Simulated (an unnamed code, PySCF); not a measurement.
Isomers of C2H5NSi. Gas-phase values, no solvent. One relaxed conformer stands for each flexible species; it need not be the lowest. Strings in code marks are SMILES.

Quantity: electronic energy of isomers of C2H5NSi relative to `N#CC[SiH3]`, in kJ/mol. The restricted reference of `C=NC=[SiH2]`, `C[SiH]=C=N`, `C=CN=[SiH2]` and `C=N[SiH]=C` is unstable towards unrestricted orbitals.

Level 1: B3LYP-D3(BJ)/def2-TZVP (PySCF)
Level 2: M06-2X/def2-TZVP // B3LYP-D3(BJ)/def2-TZVP (PySCF)
Level 3: PBE-D3(BJ)/def2-TZVP // B3LYP-D3(BJ)/def2-TZVP (PySCF)
Level 4: HF/cc-pVTZ // B3LYP-D3(BJ)/def2-TZVP (unnamed code)

```csv
species,level 2,level 3,level 4
`C[SiH]=C=N`,157.6,112.1,217.3
`C=CN=[SiH2]` (C–C–N–Si torsion 55°),130.4,105.7,175.2
`NC#C[SiH3]`,119.0,114.1,131.9
`C1=[SiH]CN1`,192.7,149.0,257.0
`C=N[SiH]=C` (C–N–Si–C torsion 47°),124.6,108.4,161.0
`C=NC=[SiH2]` (C–N–C–Si torsion 180°),201.8,167.3,244.5
`C#CN[SiH3]`,106.2,117.9,123.4
`C#C[SiH2]N`,23.79,39.87,36.28
`CN=C=[SiH2]`,170.5,144.3,200.5
```

### Question
What does level 1 give for each?

### Answer

- `C[SiH]=C=N`: 140.2
- `C=CN=[SiH2]` (C–C–N–Si torsion 55°): 117.6
- `NC#C[SiH3]`: 119.0
- `C1=[SiH]CN1`: 190.0
- `C=N[SiH]=C` (C–N–Si–C torsion 47°): 117.4
- `C=NC=[SiH2]` (C–N–C–Si torsion 180°): 186.2
- `C#CN[SiH3]`: 114.2
- `C#C[SiH2]N`: 31.87
- `CN=C=[SiH2]`: 164.4
